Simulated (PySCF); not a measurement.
Order these species by their calculated properties.

Each SMILES stands for a single optimised conformer of the isolated species (atoms past krypton carry core potentials, spin–orbit coupling is left out). Electronic properties by PySCF.

Dipoles, sizes and rotational constants follow the conformer. The torsions of the flexible species, by atom-mapped SMILES:
- `[CH3:1][O:2][GeH2:3][Br:4]`: C1–O2–Ge3–Br4 59°
- `[CH3:1][CH:2]([CH3:3])[c:4]1[cH:5][cH:6][s:7][n:8]1`: C1–C2–C4–C5 -63°
- `[CH:1]#[C:2][CH2:3][C:4](=[O:5])[NH:6][C@H:7]([CH3:8])[CH:9]=[CH2:10]`: C2–C3–C4–O5 -175°, C3–C4–N6–C7 179°, C4–N6–C7–C8 -104°, N6–C7–C9–C10 126°
- `[CH3:1][CH2:2][C@@H:3]([CH3:4])[n:5]1[n:6][cH:7][c:8]([F:9])[n:10]1`: C1–C2–C3–C4 177°, C2–C3–N5–N6 121°
- `[H]/[N:1]=[CH:2]\[SiH2:3][SH:4]`: N1–C2–Si3–S4 -124°, H–S4–Si3–C2 59°
- `[F:1][GeH2:2][CH:3]([Cl:4])[Cl:5]`: F1–Ge2–C3–Cl4 175°
- `[CH3:1][c:2]1[cH:3][cH:4][cH:5][c:6]([N+:7](=[O:8])[O-:9])[cH:10]1`: C5–C6–N7–O8 -179°
- `[H]/[N:1]=[CH:2]\[GeH:3]([GeH3:4])[GeH3:5]`: N1–C2–Ge3–Ge4 -113°

Task: Rank by smallest rotational constant, highest first (PBE0-D3(BJ)/def2-SVP).
A. `C#CCC(=O)N[C@H](C)C=C`
B. `CC#[N]->[Au][Br]`
C. `CC(C)C1=NSC=C1`
D. `C[O][GeH2][Br]`
E. `[F][GeH2][CH](Cl)Cl`
F. `[H]/N=C\[SiH2]S`
G. `CC[C@@H](C)n1ncc(F)n1`

Result: F (1.898 GHz), D (1.225 GHz), C (1.030 GHz), E (0.958 GHz), G (0.831 GHz), A (0.645 GHz), B (0.537 GHz).

Task: Rank by lowest singlet excitation, highest first (TDDFT CAM-B3LYP/def2-SVPD at PBE0-D3(BJ)/def2-SVP geometries).
A. `Cc1cccc([N+](=O)[O-])c1`
B. `[F][GeH2][CH](Cl)Cl`
C. `CC#[N]->[Au][Br]`
D. `[H]/N=C\[SiH2]S`
E. `[H]/N=[CH]\[GeH]([GeH3])[GeH3]`

Result: B (6.42 eV), C (5.40 eV), E (4.39 eV), D (4.26 eV), A (4.08 eV).

Task: Give the two extremes of that set as wavelengths.

Result: `Cc1cccc([N+](=O)[O-])c1`: 304 nm; `[F][GeH2][CH](Cl)Cl`: 193 nm.

Task: Rank by dipole moment, lowest first (CAM-B3LYP/def2-SVPD at PBE0-D3(BJ)/def2-SVP geometries).
A. `[H]/N=C\[SiH2]S`
B. `[H]/N=[CH]\[GeH]([GeH3])[GeH3]`
C. `Cc1cccc([N+](=O)[O-])c1`
D. `CC#[N]->[Au][Br]`
E. `[F][GeH2][CH](Cl)Cl`

Result: A (1.21 D), E (1.70 D), B (2.03 D), C (5.05 D), D (11.27 D).

Task: Rank by HOMO energy, lowest first (CAM-B3LYP/def2-SVPD at PBE0-D3(BJ)/def2-SVP geometries).
A. `CC#[N]->[Au][Br]`
B. `[H]/N=C\[SiH2]S`
C. `C[O][GeH2][Br]`
D. `[H]/N=[CH]\[GeH]([GeH3])[GeH3]`
E. `c1ccc(cc1[N+]([O-])=O)C`
F. `[GeH2]([F])[CH](Cl)Cl`

Result: F (-9.85 eV), C (-9.66 eV), E (-8.99 eV), B (-8.72 eV), D (-8.51 eV), A (-7.93 eV).

Task: Give the two extremes of that set in hartree.

Result: `[F][GeH2][CH](Cl)Cl`: -0.362 Eh; `CC#[N]->[Au][Br]`: -0.291 Eh.

Task: Rank by vertical ionisation energy, highest first (ΔSCF CAM-B3LYP/def2-SVPD at PBE0-D3(BJ)/def2-SVP geometries).
A. `[H]/N=[CH]\[GeH]([GeH3])[GeH3]`
B. `CC#[N]->[Au][Br]`
C. `[F][GeH2][CH](Cl)Cl`
D. `CC1=CC([N+](=O)[O-])=CC=C1`

Result: C (10.75 eV), D (9.63 eV), A (9.19 eV), B (8.86 eV).

Task: Rank by lowest triplet excitation (Tamm–Dancoff), highest first (TDA CAM-B3LYP/def2-SVPD at PBE0-D3(BJ)/def2-SVP geometries).
A. `[F][GeH2][CH](Cl)Cl`
B. `CC#[N]->[Au][Br]`
C. `Cc1cccc([N+](=O)[O-])c1`
D. `C[O][GeH2][Br]`

Result: D (5.91 eV), A (5.79 eV), B (5.11 eV), C (3.41 eV).

Task: By how much do the two ends of that ranking differ?

Result: By 2.50 eV, between `C[O][GeH2][Br]` and `Cc1cccc([N+](=O)[O-])c1`.

Wall time of the runs: PBE0-D3(BJ)/def2-SVP geometry optimisation (7 runs, 8 to 21 atoms), 28 s to 3.3 min each; TDDFT CAM-B3LYP/def2-SVPD (6 runs, 8 to 17 atoms), 61 s to 6.7 min each. They ran on one thread of various AMD EPYC, Arm Neoverse and Intel Xeon processors (where recorded). The times give a sense of scale, and aren't a controlled comparison. Some hosts were shared with other jobs.
